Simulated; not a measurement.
The numbers below are computed, except where a source is named.
Species: Fm XCIII. Configuration: [He] 2s2 2p4 (the NIST ground configuration).

Level of theory: non-relativistic Kohn-Sham, PBE, spin-polarised, spherical densities, point nucleus; open shells are filled with parallel spins first (spin-orbit coupling, left out, can overturn this in heavy ions); relativity is left out, which matters for an element this heavy (a radial shooting solver on a logarithmic mesh with Libxc functionals).

Energy parts (hartree):
part                       energy
total                 -16940.2419
kinetic                16939.9344
electron-nucleus      -34432.1568
Hartree                  689.7097
exchange-correlation    -137.7292

Orbitals (lengths in bohr, moments of r in powers of bohr; <r^-3> diverges for s and p1/2; r(90%) holds 90 % of the orbital's charge):
orbital  occ.  eigenvalue (hartree)  <r^-3>  r(90%)      <r^2>      <r>
1s up       1             -4782.998       -  0.0268  0.0003042  0.01509
1s down     1             -4781.443       -  0.0268  0.0003040  0.01509
2s up       1             -1131.537       -  0.0940   0.004440  0.06166
2s down     1             -1129.130       -  0.0941   0.004449  0.06172
2p up       3             -1117.095   38300  0.0830   0.003228  0.05180
2p down     1             -1114.058   38230  0.0832   0.003237  0.05186

The highest occupied level is 2p down at -30315 eV. For comparison, the ionisation energy in NIST's Atomic Spectra Database is 31300 eV (theoretical). In exact Kohn-Sham theory the highest level is minus the ionisation energy, but local and semilocal functionals leave it too shallow, through self-interaction and a potential that decays too fast; potentials with the right tail come closer. Summed over all electrons, <r^2> = 0.02242 bohr^2, which gives a Langevin (diamagnetic) susceptibility term of -0.0178 x 10^-6 cm^3/mol. Virial ratio -V/T = 2.00002. Spin moment in Bohr magnetons: 2. The electron density at the nucleus is 7.055e+05 e/bohr^3. The spin density at the nucleus is -41.0 e/bohr^3 (1s -158.2, 2s 117.2).

Timing: the calculation behind this took 0.05 s on one thread (processor not recorded).
